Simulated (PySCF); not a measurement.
# Löwdin shares of the frontier orbitals

Ru(C5H4Me)(dmpd), C13H18Ru (singlet state).
Structure used (PBE0-D3(BJ)/def2-SVP), in Å, numbered top down from 1:
```xyz
32
C13H18Ru angstrom
Ru    -0.0280    0.0001    0.1189
C     -0.9632    0.6850    1.9452
C     -2.1724    1.5520    2.0634
C     -0.9290   -0.7515    1.9573
C      0.4278   -1.1871    1.9659
C      1.2576   -0.0304    1.9517
C      0.4096    1.1154    1.9350
H     -2.0108    2.5202    1.5690
H     -2.4238    1.7464    3.1199
H     -3.0429    1.0773    1.5894
H     -1.8059   -1.3987    1.9667
H      0.7686   -2.2215    1.9707
H      2.3467   -0.0212    1.9512
H      0.7403    2.1540    1.9313
C     -1.5304   -0.6596   -1.2519
C     -0.3043   -1.3524   -1.5193
C     -0.2280   -2.8523   -1.4231
C      0.9079   -0.6263   -1.7417
C      1.0941    0.7763   -1.5316
C      2.5018    1.3013   -1.4452
C     -0.0264    1.6294   -1.2638
H     -2.3397   -1.2922   -0.8680
H     -0.4942   -3.3112   -2.3903
H      0.7772   -3.2006   -1.1436
H     -0.9443   -3.2269   -0.6774
H      1.8198   -1.2256   -1.8352
H      2.8121    1.7243   -2.4155
H      3.2215    0.5179   -1.1663
H      2.5650    2.1102   -0.7028
H      0.2368    2.6250   -0.8867
H     -1.8895    0.1313   -1.9121
H     -0.8981    1.6434   -1.9197
```

Method: TDDFT wB97X-D/def2-SVPD, vertical, gas phase, core orbitals frozen in the response, def2 core potentials past Kr (PySCF 2.14.0, density-fitted response routines). Spin–orbit coupling is left out.

Frontier orbitals with the atoms that hold most of them (Löwdin shares over 4%, at most four atoms; ? is withheld):

```json
{"orbital": "HOMO-3", "ε (eV)": "-8.50", "atoms": "Ru1 37%, C18 10%, C6 7%, C21 6%"}
{"orbital": "HOMO-2", "ε (eV)": "-8.17", "atoms": "Ru1 46%, C19 9%, C16 9%, C5 5%"}
{"orbital": "HOMO-1", "ε (eV)": "-7.76", "atoms": "Ru1 76%"}
{"orbital": "HOMO", "ε (eV)": "?", "atoms": "?"}
{"orbital": "LUMO", "ε (eV)": "1.89", "atoms": "?"}
{"orbital": "LUMO+1", "ε (eV)": "1.97", "atoms": "Ru1 25%, C16 12%, C19 12%, C5 9%"}
{"orbital": "LUMO+2", "ε (eV)": "2.19", "atoms": "Ru1 10%, C20 6%, C17 6%, H13 5%"}
```

Problem. Give the leading atoms of the HOMO.

Solution. Ru1 (bonded to 10 C) 52%; C21 (bonded to C, Ru and 2 H) 8%; C2 (bonded to 3 C and Ru) 8%; C15 (bonded to C, Ru and 2 H) 8%. By element: ruthenium 52%, carbon 23% or more.

Problem. Give the leading atoms of the LUMO.

Solution. Ru1 (bonded to 10 C) 33%; C18 (bonded to 2 C, Ru and H) 17%; H26 (bonded to C) 5%; C6 (bonded to 2 C, Ru and H) 5%. By element: ruthenium 33%, carbon 22% or more, hydrogen 5% or more.

Problem. What is the HOMO energy, and the HOMO–LUMO gap?

Solution. ε(HOMO) = -7.45 eV; the gap is 9.33 eV (0.3429 hartree).

Problem. How does S1 compare with the orbital gap of 9.33 eV?

Solution. S1 is at 3.87 eV (f = 0.0002), 5.46 eV below the gap, made of HOMO-1→LUMO (74%), HOMO→LUMO (10%). Its leading pair isn't HOMO and LUMO; the energies of that pair differ by 9.65 eV. 

For S1 the Löwdin share of ruthenium is 76% in HOMO-1 and 33% in LUMO.

Next come S2 at 4.00 eV (f 0.0000), HOMO→LUMO+1 (39%), HOMO→LUMO+3 (18%), HOMO-1→LUMO+1 (12%); S3 at 4.16 eV (f 0.0063), HOMO→LUMO (65%), HOMO-3→LUMO (12%), HOMO-1→LUMO (8%); S4 at 4.17 eV (f 0.0001), HOMO-1→LUMO+1 (48%), HOMO-1→LUMO+3 (16%), HOMO→LUMO+1 (14%); S5 at 4.78 eV (f 0.0066), HOMO-2→LUMO (30%), HOMO→LUMO+3 (19%), HOMO→LUMO+1 (18%).

Cost: the TDDFT wB97X-D/def2-SVPD run behind this (32 atoms in its input) took 2.9 min (wall time) on 2 threads of AMD EPYC 9R45, with a peak memory of 4 GiB. The host was shared with other jobs.
